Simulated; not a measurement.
trans-MnF2(en)2 (C4H16F2MnN4) was relaxed with r2SCAN-D4 (def2-SVP) in these states: neutral doublet, neutral sextet. The geometries follow in no particular order.

A:

```
atom   x (Å)   y (Å)   z (Å)
 Mn1   0.009   0.005  -0.001
  F2  -1.701   0.884  -0.128
  F3   1.698  -0.908   0.126
  N4  -0.858  -1.088   1.497
  C5  -0.163  -0.760   2.744
  C6   0.077   0.739   2.774
  N7   0.779   1.108   1.542
  H8  -1.789  -0.655   1.442
  H9  -0.961  -2.101   1.403
 H10  -0.703  -1.078   3.660
 H11   0.809  -1.283   2.714
 H12  -0.893   1.268   2.774
 H13   0.618   1.016   3.701
 H14   1.702   0.651   1.480
 H15   0.901   2.122   1.489
 N16   0.500   1.294  -1.514
 C17   0.589   0.532  -2.762
 C18  -0.517  -0.508  -2.755
 N19  -0.396  -1.295  -1.525
 H20  -0.395   1.802  -1.445
 H21   1.273   1.960  -1.444
 H22   0.514   1.155  -3.676
 H23   1.572   0.028  -2.774
 H24  -1.495   0.001  -2.710
 H25  -0.478  -1.112  -3.684
 H26   0.483  -1.827  -1.485
 H27  -1.178  -1.950  -1.445
```

B:

| atom | x (Å) | y (Å) | z (Å) |
| --- | --- | --- | --- |
| Mn1 | 0.1057 | -0.1816 | -0.1176 |
| F2 | 1.0117 | -0.7971 | 1.5378 |
| F3 | -0.6843 | 0.2524 | -1.8853 |
| N4 | 2.2160 | 0.1848 | -0.9583 |
| C5 | 2.1315 | 1.4182 | -1.7425 |
| C6 | 1.5582 | 2.5507 | -0.8986 |
| N7 | 0.2508 | 2.1778 | -0.3704 |
| H8 | 2.7905 | 0.2848 | -0.1178 |
| H9 | 2.6135 | -0.5761 | -1.5085 |
| H10 | 3.1041 | 1.7437 | -2.1628 |
| H11 | 1.4333 | 1.2107 | -2.5710 |
| H12 | 2.2398 | 2.7606 | -0.0519 |
| H13 | 1.5420 | 3.4663 | -1.5260 |
| H14 | -0.3788 | 1.9002 | -1.1452 |
| H15 | -0.1644 | 2.9299 | 0.1765 |
| N16 | -1.5064 | -0.0896 | 1.6294 |
| C17 | -2.3027 | -1.3115 | 1.6493 |
| C18 | -1.4917 | -2.4814 | 1.1042 |
| N19 | -1.0127 | -2.1881 | -0.2480 |
| H20 | -0.6204 | -0.2356 | 2.1466 |
| H21 | -2.0192 | 0.7020 | 2.0136 |
| H22 | -2.6652 | -1.5923 | 2.6602 |
| H23 | -3.2024 | -1.1625 | 1.0217 |
| H24 | -0.5921 | -2.6057 | 1.7305 |
| H25 | -2.1060 | -3.4017 | 1.1675 |
| H26 | -1.7710 | -1.9891 | -0.9050 |
| H27 | -0.4800 | -2.9700 | -0.6284 |

Question: Judge from the bond lengths which geometry belongs to which state (an estimate).

Answer: A is the neutral doublet (Mn1–N16 2.047 Å, Mn1–N7 2.047 Å, Mn1–N19 2.044 Å); B is the neutral sextet (Mn1–N16 2.379 Å, Mn1–N7 2.377 Å, Mn1–N19 2.301 Å).

At r2SCAN-D4/def2-SVP the charge 0 doublet is spin-contaminated (final ⟨S²⟩ up to 0.86, 0.75 for a pure state). At PBE0-D4/def2-TZVP a sextet lies 1.77 eV below the neutral doublet. The name describes the sextet; other states may take another shape.

Of two timed runs behind this (r2SCAN-D4/def2-SVP relaxation; inputs of 27 atoms), the shorter took 75 s of wall time and the longer 90 s, on one NVIDIA H100 GPU, with 2 threads of AMD EPYC 7R13. Launch command: `dft run in.yaml --threads 2 --pin off --events-out ev --progress --plain --max-ram 32768MiB --backend cuda --devices 0, --max-vram 18GiB`. The hosts and some GPUs were shared, and the program was a development build.
